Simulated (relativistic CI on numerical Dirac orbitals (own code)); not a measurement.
## Sensitivity of the levels of Lr XC to α and to the nuclear radius

Computed by Dirac-Coulomb-Breit CI, orbitals from a KLI potential per configuration, derivatives by finite differences, unscaled Slater integrals, QED left out (own radial code, finite nucleus).

Configuration list (outside the closed core [Ne]): 3s2 3p2, 3s2 3p 3d, 3s 3p3, 3s2 3d2, 3p4, 3s 3p2 3d, 3p2 3d2, 3s 3p 3d2. Levels of other configurations are missing.

With x = (α/α₀)² − 1 an excitation energy changes as ω = ω₀ + qx; K = 2q/ω₀ is the relative enhancement. Terms are leading LS components, so labels can repeat. The field-shift factor is F = δν/δ⟨r²⟩ for the transition from the lowest level.

Lowest level 3s2 3p2 3P_0.

| Level | ω₀ (cm⁻¹) | q (cm⁻¹) | K | F (GHz/fm²) |
| --- | --- | --- | --- | --- |
| 3s2 3p2 3P_1 | 15060882 | 2.389e+07 | 3.17 | -23700 |
| 3s2 3p2 1D_2 | 15162204 | 2.386e+07 | 3.15 | -23700 |
| 3s 3p3 3P°_2 | 17582226 | 2.481e+07 | 2.82 | -137000 |
| 3s2 3p 3d 3F°_2 | 17798256 | 2.416e+07 | 2.71 | -30100 |
| 3s 3p3 1P°_1 | 17818020 | 2.458e+07 | 2.76 | -97900 |
| 3s2 3p 3d 3D°_1 | 18514090 | 2.458e+07 | 2.65 | -69800 |
| 3s 3p2 3d 3D_1 | 20376552 | 2.513e+07 | 2.47 | -144000 |
| 3s 3p2 3d 3D_2 | 20476146 | 2.515e+07 | 2.46 | -144000 |
| 3s2 3p 3d 3P°_2 | 21040890 | 2.734e+07 | 2.6 | -23600 |
| 3s2 3p 3d 3F°_3 | 21074664 | 2.735e+07 | 2.6 | -22800 |
| 3s 3p2 3d 3D_3 | 23569445 | 2.832e+07 | 2.4 | -143000 |
| 3s 3p2 3d 3D_2 | 23756544 | 2.839e+07 | 2.39 | -144000 |
| 3s2 3p2 3P_2 | 30339687 | 4.788e+07 | 3.16 | -48600 |
| 3s2 3p2 1S_0 | 30591351 | 4.79e+07 | 3.13 | -48600 |
| 3s 3p3 3D°_2 | 32488855 | 4.869e+07 | 3 | -159000 |
| 3s 3p3 3D°_3 | 32746933 | 4.871e+07 | 2.97 | -160000 |
| 3s 3p3 3P°_0 | 32818455 | 4.857e+07 | 2.96 | -135000 |
| 3s 3p3 1D°_2 | 32964236 | 4.845e+07 | 2.94 | -110000 |
| 3s2 3p 3d 3P°_1 | 33018423 | 4.85e+07 | 2.94 | -118000 |
| 3s 3p3 3P°_1 | 33234599 | 4.88e+07 | 2.94 | -167000 |
| 3s2 3p 3d 3F°_3 | 33368305 | 4.82e+07 | 2.89 | -53600 |
| 3s2 3p 3d 3P°_0 | 33532911 | 4.842e+07 | 2.89 | -79800 |
| 3s2 3p 3d 3P°_1 | 33549709 | 4.851e+07 | 2.89 | -97600 |

At this charge energies of transitions that change n are usually good to better than 1 %, and those within a shell (Δn = 0) to a few per cent.
